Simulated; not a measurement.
Rb2+, configuration [Ar] 3d10 4s2 4p5. Method: non-relativistic Kohn-Sham, PBE, spin-polarised, spherical densities, point nucleus; open shells are filled with parallel spins first (spin-orbit coupling, left out, can overturn this in heavy ions); relativity is left out, which matters for an element this heavy; computed with a radial shooting solver on a logarithmic mesh with Libxc functionals.

Local quantities along the radius. ELF = 1/(1 + alpha^2) is the electron localisation function; alpha = (tau - tau_W)/tau_unif compares the Pauli kinetic energy density with that of the uniform gas (summed over spins).

r (bohr)	ELF	alpha
0.002098	1.000	0.01836
0.002798	1.000	0.01969
0.003732	1.000	0.02161
0.004978	0.999	0.02448
0.006587	0.999	0.02876
0.008785	0.999	0.03589
0.01172	0.998	0.04823
0.01563	0.995	0.07150
0.02084	0.986	0.1202
0.0278	0.948	0.2348
0.03708	0.785	0.5238
0.04945	0.438	1.132
0.06596	0.300	1.528
0.08797	0.495	1.010
0.1173	0.744	0.5870
0.1552	0.751	0.5760
0.2071	0.430	1.152
0.2762	0.282	1.595
0.3683	0.623	0.7778
0.4913	0.780	0.5308
0.6553	0.630	0.7667
0.874	0.219	1.886
1.166	0.396	1.235
1.555	0.822	0.4655
2.074	0.790	0.5154
2.744	0.449	1.107
3.659	0.057	4.063
4.881	0.001	28.11

On this mesh the ELF has minima near r = 0.066, 0.28, 1.0 bohr, which separate the shells, and maxima near 0.13 (0.78), 0.49 (0.78), 1.8 (0.84).

The calculation behind this took 0.23 s of wall time on one thread (processor not recorded).
